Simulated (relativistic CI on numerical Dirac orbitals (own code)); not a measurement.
## Line list: Forbidden lines, Fl67+

These numbers are calculated, not measured: Dirac-Coulomb-Breit CI, KLI orbitals optimised for each configuration, model QED, unscaled Slater integrals (own radial code, finite nucleus).

CI space (outside the closed core [Ar] 3d10): 4s2 4p6 4d10 4f, 4s2 4p6 4d9 4f2, 4s2 4p5 4d10 4f2, 4s2 4p6 4d10 5s, 4s2 4p4 4d10 4f3, 4s2 4p6 4d10 5p, 4s 4p6 4d10 4f2, 4s2 4p6 4d9 4f 5s, 4s2 4p6 4d8 4f2 5s, 4s2 4p6 4d10 5d, 4s2 4p6 4d9 5s2, 4s2 4p6 4d9 4f 5p, 4s2 4p6 4d10 5f, 4s2 4p6 4d9 5s 5p, 4p6 4d10 4f3, 4s2 4p6 4d10 5g. Levels of other configurations are missing.

```
λ vac (Å)                         Lower                         Upper  Type   A (s⁻¹)  E lower (10³ cm⁻¹)  E upper (10³ cm⁻¹)
   26.927   4s2 4p6 4d10 4f 2F°_5/2 [1]   4s2 4p6 4d9 4f2 4D_1/2 [30]    M2  7.94e+05                 0.0              3713.7
   27.235   4s2 4p6 4d10 4f 2F°_7/2 [2]  4s2 4p6 4d9 4f2 2H_11/2 [50]    M2  3.07e+05               414.5              4086.2
   27.896   4s2 4p6 4d10 4f 2F°_5/2 [1]   4s2 4p6 4d9 4f2 4F_7/2 [15]    M2  1.27e+05                 0.0              3584.7
   170.52   4s2 4p6 4d9 4f2 2K_13/2 [6]  4s2 4p6 4d9 4f2 2I_13/2 [38]    M1  5.08e+04              3239.3              3825.8
   175.87    4s2 4p6 4d9 4f2 4H_9/2 [7]  4s2 4p6 4d9 4f2 2H_11/2 [39]    M1  7.91e+04              3264.0              3832.6
   203.85   4s2 4p6 4d9 4f2 4P_1/2 [12]   4s2 4p6 4d9 4f2 2P_1/2 [41]    M1  7.13e+05              3354.4              3845.0
   206.85    4s2 4p6 4d9 4f2 4H_9/2 [7]  4s2 4p6 4d9 4f2 4H_11/2 [32]    M1  1.64e+05              3264.0              3747.5
   214.91   4s2 4p6 4d9 4f2 4I_11/2 [8]  4s2 4p6 4d9 4f2 4H_11/2 [32]    M1  6.47e+04              3282.2              3747.5
   215.97   4s2 4p6 4d9 4f2 4G_9/2 [17]  4s2 4p6 4d9 4f2 2H_11/2 [50]    M1  3.91e+05              3623.2              4086.2
   218.49  4s2 4p6 4d9 4f2 4K_15/2 [16]  4s2 4p6 4d9 4f2 4H_13/2 [49]    M1  1.17e+05              3616.9              4074.6
   219.52   4s2 4p6 4d9 4f2 2K_13/2 [6]  4s2 4p6 4d9 4f2 2H_11/2 [26]    M1  1.13e+05              3239.3              3694.9
   223.08   4s2 4p6 4d9 4f2 2K_13/2 [6]  4s2 4p6 4d9 4f2 4I_13/2 [25]    M1  3.77e+05              3239.3              3687.6
   226.55  4s2 4p6 4d9 4f2 4H_11/2 [19]  4s2 4p6 4d9 4f2 2H_11/2 [50]    M1  3.93e+05              3644.8              4086.2
   232.09    4s2 4p6 4d9 4f2 4H_9/2 [7]  4s2 4p6 4d9 4f2 2H_11/2 [26]    M1  1.32e+05              3264.0              3694.9
   232.68  4s2 4p6 4d9 4f2 4H_11/2 [19]  4s2 4p6 4d9 4f2 4H_13/2 [49]    M1  5.36e+05              3644.8              4074.6
   238.84   4s2 4p6 4d9 4f2 2K_13/2 [6]  4s2 4p6 4d9 4f2 4H_13/2 [21]    M1  1.34e+05              3239.3              3658.0
   240.06  4s2 4p6 4d9 4f2 4H_13/2 [21]  4s2 4p6 4d9 4f2 4H_13/2 [49]    M1  5.22e+05              3658.0              4074.6
   241.28   4s2 4p6 4d10 4f 2F°_5/2 [1]   4s2 4p6 4d10 4f 2F°_7/2 [2]    M1  8.13e+05                 0.0               414.5
   242.29   4s2 4p6 4d9 4f2 4I_11/2 [8]  4s2 4p6 4d9 4f2 2H_11/2 [26]    M1  5.02e+05              3282.2              3694.9
   243.45  4s2 4p6 4d9 4f2 4K_15/2 [16]  4s2 4p6 4d9 4f2 4K_17/2 [47]    M1  1.19e+06              3616.9              4027.7
   245.51   4s2 4p6 4d9 4f2 2H_9/2 [22]  4s2 4p6 4d9 4f2 2H_11/2 [50]    M1  5.00e+05              3678.9              4086.2
   246.64   4s2 4p6 4d9 4f2 4I_11/2 [8]  4s2 4p6 4d9 4f2 4I_13/2 [25]    M1  8.06e+05              3282.2              3687.6
   250.92    4s2 4p6 4d9 4f2 4G_5/2 [3]   4s2 4p6 4d9 4f2 4F_7/2 [15]    M1  8.07e+05              3186.2              3584.7
   255.53  4s2 4p6 4d9 4f2 2H_11/2 [26]  4s2 4p6 4d9 4f2 2H_11/2 [50]    M1  1.87e+05              3694.9              4086.2
   257.22   4s2 4p6 4d9 4f2 2H_9/2 [13]  4s2 4p6 4d9 4f2 4H_11/2 [32]    M1  8.85e+05              3358.7              3747.5
   262.61    4s2 4p6 4d9 4f2 4H_9/2 [7]  4s2 4p6 4d9 4f2 4H_11/2 [19]    M1  7.67e+05              3264.0              3644.8
   263.36  4s2 4p6 4d9 4f2 2H_11/2 [26]  4s2 4p6 4d9 4f2 4H_13/2 [49]    M1  2.32e+05              3694.9              4074.6
   264.85   4s2 4p6 4d9 4f2 2K_13/2 [6]  4s2 4p6 4d9 4f2 4K_15/2 [16]    M1  1.13e+06              3239.3              3616.9
   266.05   4s2 4p6 4d9 4f2 4I_11/2 [8]  4s2 4p6 4d9 4f2 4H_13/2 [21]    M1  3.80e+05              3282.2              3658.0
   289.71  4s2 4p6 4d9 4f2 2L_17/2 [23]  4s2 4p6 4d9 4f2 4K_17/2 [47]    M1  2.20e+05              3682.5              4027.7
```

Terms are leading LS components. Brackets give the number of a level in order of energy, since labels repeat. The list gives strong lines, with weight on those to low levels, among the lowest 200 of 1911 levels, so that lines to higher ones, which can be the strongest, are missing. Levels whose partners in the same complex of configurations lie outside the list can be far off, and so can their lines. Rates are taken at the computed energies, electric ones in the length gauge.

At this charge energies of transitions that change n are usually good to better than 1 %, and those within a shell (Δn = 0) to a few per cent.

LS names give the leading component of a level, which can be under half, so a name can repeat, a term be missing and a line seem to break the LS rules.

Run time: the run behind this needed 2 s on one thread (processor not recorded).
